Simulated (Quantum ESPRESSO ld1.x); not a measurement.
The numbers below are computed, except where a source is named.
Fm4+, 96 electrons, occupied as [Rn] 5f10. Level of theory: non-relativistic Kohn-Sham, LDA (Slater exchange, Perdew-Zunger correlation), spin-unpolarised, spherical densities, point nucleus; relativity is left out, which matters for an element this heavy (ld1.x of Quantum ESPRESSO 7.5).

Unscreened Slater integrals over Kohn-Sham orbitals (cm^-1).

integral,value
"F0(5f,5f)",206940
"F2(5f,5f)",104410
"F4(5f,5f)",68864
"F6(5f,5f)",50839
"F0(5f,6p)",145370
"F2(5f,6p)",57640
"G2(5f,6p)",28830
"G4(5f,6p)",22681
"F0(5f,6s)",156370
"G3(5f,6s)",31998
"F0(5f,5d)",230990
"F2(5f,5d)",115130
"F4(5f,5d)",76005
"G1(5f,5d)",141450
"G3(5f,5d)",88276
"G5(5f,5d)",63316
"F0(5f,5p)",237830
"F2(5f,5p)",115820
"G2(5f,5p)",104130
"G4(5f,5p)",71434
"F0(6p,6p)",123860
"F2(6p,6p)",68360
"F0(6p,6s)",129470
"G1(6p,6s)",89856
"F0(6p,5d)",151810
"F2(6p,5d)",47559
"G1(6p,5d)",11801
"G3(6p,5d)",11892
"F0(6p,5p)",153400
"F2(6p,5p)",43859
"G0(6p,5p)",7329.2
"G2(6p,5p)",10066
"F0(6s,6s)",136200
"F0(6s,5d)",164520
"G2(6s,5d)",16396
"F0(6s,5p)",166510
"G1(6s,5p)",11827
"F0(5d,5d)",265540
"F2(5d,5d)",140590
"F4(5d,5d)",96107
"F0(5d,5p)",276080
"F2(5d,5p)",146590
"G1(5d,5p)",186540
"G3(5d,5p)",118200
"F0(5p,5p)",288220
"F2(5p,5p)",155400

Derived for the open shells (J is the average intra-shell exchange parameter used in DFT+U). 5f: F4/F2 = 0.660, F6/F2 = 0.487, J = (286 F2 + 195 F4 + 250 F6)/6435 = 8702 cm^-1.

Timing: the calculation behind this needed 0.63 s of wall time on one thread (processor not recorded).
